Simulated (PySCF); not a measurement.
Several orderings of computed values.

Each SMILES stands for a single optimised conformer of the isolated species, non-relativistic unless stated; the electronic structure was computed with PySCF and density fitting.

Dipoles, sizes and rotational constants follow the conformer. The torsions of the flexible species, by atom-mapped SMILES:
- `[N:1]#[C:2][CH2:3]/[C:4]([Cl:5])=[CH:6]/[Cl:7]`: C2–C3–C4–Cl5 -73°
- `[CH3:1][N:2]([CH3:3])[C:4](=[O:5])[C@@H:6]1[CH2:7][S:8]1`: C1–N2–C4–O5 178°, N2–C4–C6–C7 161°
- `[CH3:1][O:2][CH2:3][CH:4]1[CH2:5][O:6][CH2:7]1`: C1–O2–C3–C4 -70°, O2–C3–C4–C5 -169°

The conformers of `O=C(O)CO[SiH2]O[SiH3]` aren't listed.

(1) Rank by smallest rotational constant, highest first (GFN2-xTB).
A. `N#CC/C(Cl)=C/Cl`
B. `COCC1COC1`
C. `C1C(C#C)=C1`
D. `CN(C)C(=O)[C@@H]1CS1`
E. `c1cnc2c(c1)N[SiH2]S2`

(2) Give the two extremes of that set in cm⁻¹.

(3) Rank by lowest triplet excitation (Tamm–Dancoff), highest first (TDA PBE0/def2-SVPD at GFN2-xTB geometries).
A. `C(#C)C1=CC1`
B. `C1=CN=C2S[SiH2]NC2=C1`
C. `O=C(O)CO[SiH2]O[SiH3]`
D. `N#CC/C(Cl)=C/Cl`

(4) Give the two extremes of that set in kJ/mol.

(5) Rank by electronic spatial extent ⟨r²⟩ about the centre of nuclear charge, highest first (PBE0/def2-SVPD at GFN2-xTB geometries).
A. `C#CC1=CC1`
B. `CN(C)C(=O)[C@@H]1CS1`
C. `N#CC/C(Cl)=C/Cl`
D. `c1cnc2c(c1)N[SiH2]S2`

(6) Rank by HOMO–LUMO gap, lowest first (PBE0/def2-SVPD at GFN2-xTB geometries).
A. `C#CC1=CC1`
B. `N#CC/C(Cl)=C/Cl`
C. `S1[SiH2]Nc2c1nccc2`
D. `N(C)(C)C(=O)[C@H]1SC1`
E. `O=C(O)CO[SiH2]O[SiH3]`

(7) By how much do the two ends of that ranking differ?

(8) Rank by static isotropic polarisability, highest first (PBE0/def2-SVPD at GFN2-xTB geometries).
A. `c1cnc2c(c1)N[SiH2]S2`
B. `O=C(O)CO[SiH2]O[SiH3]`
C. `N#CC/C(Cl)=C/Cl`
D. `CN(C)C(=O)[C@@H]1CS1`
E. `C(C1=CC1)#C`

(9) Rank by dipole moment, lowest first (PBE0/def2-SVPD at GFN2-xTB geometries).
A. `N#CC/C(Cl)=C/Cl`
B. `c1cnc2c(c1)N[SiH2]S2`
C. `CN(C)C(=O)[C@@H]1CS1`
D. `C#CC1=CC1`

(10) Give the two extremes of that set in atomic units.

## Answers

(1) C (2.936 GHz), B (1.354 GHz), D (0.978 GHz), A (0.867 GHz), E (0.750 GHz).

(2) `c1cnc2c(c1)N[SiH2]S2`: 0.0250 cm⁻¹; `C#CC1=CC1`: 0.0979 cm⁻¹.

(3) C (5.36 eV), D (3.91 eV), B (3.50 eV), A (3.04 eV).

(4) `C#CC1=CC1`: 293 kJ/mol; `O=C(O)CO[SiH2]O[SiH3]`: 517 kJ/mol.

(5) D (1474 bohr²), C (1249 bohr²), B (1231 bohr²), A (423 bohr²).

(6) C (5.33 eV), A (5.74 eV), D (6.05 eV), B (6.71 eV), E (8.20 eV).

(7) By 2.87 eV, between `O=C(O)CO[SiH2]O[SiH3]` and `c1cnc2c(c1)N[SiH2]S2`.

(8) A (114.9 au), D (89.7 au), B (87.9 au), C (78.6 au), E (59.0 au).

(9) D (0.35 D), C (3.26 D), A (3.83 D), B (4.37 D).

(10) `C#CC1=CC1`: 0.14 au; `c1cnc2c(c1)N[SiH2]S2`: 1.72 au.

Cost: 6 timed runs behind this (inputs of 9 to 17 atoms) needed 4.6 s to 2.1 min of wall time each (median 51 s), on one thread of various AMD EPYC, Arm Neoverse and Intel Xeon processors (where recorded). Some hosts were shared with other jobs, which can slow a run.
